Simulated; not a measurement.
Reactions of C$_{4}$H$_{7}$N, SMILES `CC#CNC`.

Gas-phase electronic energies from the program, PBE0-D4/def2-TZVP geometries. CBS: MP2 limit from def2 TZ/QZ plus the TZ coupled-cluster correction, frozen cores. This one scheme is used for every species, atoms too. Functionals use def2-TZVPP. Open shells (•) are unrestricted, without spin–orbit coupling. Spin–orbit coupling would lower the free atoms: a little for C. def2 core potentials past Kr. Bonds to Hf, Se are less sure, by a few kJ/mol each and by 10 to 20 or more in all where they break to atoms, as the def2 sets lack core-valence functions. Scalar relativity is left out up to krypton. One conformer a species, not always the lowest.

```tsv
reaction	HF/CBS(def2) (eV)	ωB97M-V (eV)	CCSD/CBS(def2) (eV)	PBE-D4 (eV)
`CC#CNC` + `[Cl][Hf]([Cl])([Cl])[SeH]` → `C[Se][Hf]([Cl])([Cl])[Cl]` + `C#CNC`	0.39	0.24	0.24	0.26
`CC#CNC` → `CC(C)C#N`	-2.00	-1.93	-1.98	-1.74
`CC#CNC` → 4 C• + 7 H• + N•	36.30	50.50	49.40	51.91
`CC#CNC` → `CCC1=NC1`	-0.04	-0.24	-0.19	-0.26
`CC#CNC` + CH₃OH → `CC#COC` + CH₃NH₂	0.34	0.37	0.39	0.38
`CC#CNC` + H₂ → `C#CC` + CH₃NH₂	-0.91	-0.72	-0.83	-0.56
`CC#CNC` → `C=CC(=C)N`	-0.99	-1.09	-1.09	-1.13
`CC#CNC` → `C1=NCCC1`	-1.46	-1.62	-1.61	-1.58
`CC#CNC` + fluoromethane → `CNC#CCF` + CH₄	-0.08	-0.18	-0.12	-0.23
`CC#CNC` → `C#CNC` + `[CH2]` (triplet)	3.19	4.70	4.55	4.79
```

Give the CCSD(T)/CBS values in the same order. (Best estimate.)

The calculation gave: 0.20, -1.99, 50.19, -0.23, 0.39, -0.78, -1.14, -1.64, -0.13, 4.66 eV.

Largest T1 diagnostic: 0.014, for `[Cl][Hf]([Cl])([Cl])[SeH]`.

Wall times of runs on species here (2 to 12 atoms): PBE0-D4/def2-TZVPP single point (17 runs), 0.05 to 67 s each on 2 to 4 threads; CCSD(T)/def2-TZVPP single point (17 runs), 0.1 s to 5.1 min each on 2 to 4 threads, plus one NVIDIA H100 GPU for one of the runs. They ran on various AMD EPYC, Arm Neoverse and Intel Xeon processors (where recorded). Some hosts and some GPUs were shared, and the program was a development build.
